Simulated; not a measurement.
Species: the neptunium ion Np4+. Configuration: [Rn] 5f3. Method: Dirac Kohn-Sham, LDA (Slater exchange, Perdew-Wang correlation), spin-unpolarised, spherical densities, finite nucleus; open shells are shared between the two j in proportion to 2j + 1; Fermi nuclear charge, rms radius 5.7436 fm; computed with a radial shooting solver on a logarithmic mesh with Libxc functionals.

X-ray form factor f0, the Fourier transform of the density (f0(0) = 89):

sin(theta)/lambda (1/angstrom)  f0 (electrons)
0.05                                    88.145
0.1                                     85.736
0.15                                    82.184
0.2                                     78.001
0.25                                    73.650
0.3                                     69.454
0.4                                     62.059
0.5                                     55.977
0.6                                     50.827
0.8                                     42.414
1                                       35.946
1.25                                    29.724
1.5                                     24.803
2                                       18.037

The calculation behind this took 0.18 s of wall time on one thread (processor not recorded).
